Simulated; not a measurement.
The numbers below are computed, except where a source is named.
Fractional charge and spin in the 6p shell of mendelevium: the spin-up occupation runs from 2 to 3 and the spin-down occupation from 2 to 3; the fullest corner is Md3+, [Hg] 5f(up 6, down 6) 6p(up 3, down 3). Level of theory: scalar-relativistic Kohn-Sham, r2SCAN, spin-polarised, spherical densities, finite nucleus; meta-GGA in the generalised Kohn-Sham scheme; Fermi nuclear charge, rms radius of each element as measured or else 0.836 A^(1/3) + 0.57 fm (a radial shooting solver on a logarithmic mesh with Libxc functionals). Energy (eV) minus the two flat planes that join the four corners (they meet along the diagonal where the two added fractions sum to one electron); zero is where a piecewise linear energy would lie.

down \ up,2,2.25,2.5,2.75,3
2,0.000,-1.259,-1.677,-1.256,0.000
2.25,-1.259,-1.591,-1.090,0.241,-1.208
2.5,-1.677,-1.090,0.322,-1.052,-1.608
2.75,-1.256,0.241,-1.052,-1.532,-1.204
3,0.000,-1.208,-1.608,-1.204,0.000

Corners above the fullest one (they belong to Md4+ and the next ion): (up 3, down 2) 61.024 eV, (up 2, down 3) 61.024 eV, (up 2, down 2) 136.48 eV. With half an added electron in each spin the energy lies 0.322 eV from the planes, and with half an added electron in spin up alone -1.677 eV. The planes are only a guide here: the flat-plane condition holds for ground states with one frontier orbital, while this shell lies below other occupied shells, so the corners above the fullest one are inner-hole states and not the ground states of those ions.

Run times: 15 timed runs behind this took 0.39 to 0.42 s of wall time each (median 0.41 s), on one thread (processor not recorded).
